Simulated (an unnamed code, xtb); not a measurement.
PBE-D3(BJ) against CCSD(T) for GeH2, multiplicity 1. Each level is taken at its own relaxed geometries (xtb for GFN-FF, GFN1-xTB, GFN2-xTB; the unnamed code for the rest; where no basis is named, def2-TZVP; correlated levels with the program's default frozen cores; DFT functionals carry a dispersion term only where D3 is named; B3LYP without a tag has the VWN-RPA local term).

The structure compared is the lowest at CCSD(T) among those that both levels reach and that pass the checks made (modes over 15 cm⁻¹, clear bonding, no singlet with degenerate open orbitals and, where defined, T1 under 0.022 for singlets or 0.03 for open shells and <S²> within 0.1 of the pure value). Its geometry at CCSD(T):

```xyz
3

Ge     0.1847     0.0206     0.7136
H      0.3142    -1.0706    -0.4314
H     -0.4988     1.0501    -0.2822
```
Charge 0, spin multiplicity 1.

| quantity | GFN-FF | GFN1-xTB | GFN2-xTB | B3LYP/6-31G* | LDA/6-31G* | PBE-D3(BJ) | CCSD(T) | PBE-D3(BJ) − CCSD(T) |
|---|---|---|---|---|---|---|---|---|
| mean Ge–H bond (Å) | 1.497 | 1.541 | 1.608 | 1.609 | 1.611 | 1.610 | 1.587 | +0.023 |
| highest mode (cm⁻¹) | - | 1973 | 1604 | 1890 | 1873 | 1860 | 1968 | -108 |
| harmonic zero-point energy (kcal/mol) | - | 6.99 | 5.85 | 6.73 | 6.61 | 6.59 | 6.98 | -0.40 |

A dash: that level gave no like point that passes the checks, or, for GFN-FF, its modes and saddle points are not compared.

The ab initio and DFT runs are restricted. Only some starts were tried; other isomers or loose complexes may lie lower. Modes are matched by rank, not by symmetry. 

CCSD(T) is a level with limits of its own, so these are differences from it and not errors. Atoms up to krypton are treated without relativity. Differences are taken before rounding.
CCSD(T): The log notes that the restricted HF determinant, a minimum among restricted ones, is lowered by spin polarisation, as is common in HF with low-lying triplets, stretched bonds or diradicals.
GFN-FF builds its bonding topology from the geometry at which each relaxation starts.
Bonds are judged by distance (1.2 times the sum of covalent radii, 1.32 for bridging hydrogen, 1.5 where pieces are held stiffly; atoms across a flat four-ring of two O, N, S or halogen bridges, and doubly bridged s-block atoms, are not joined).
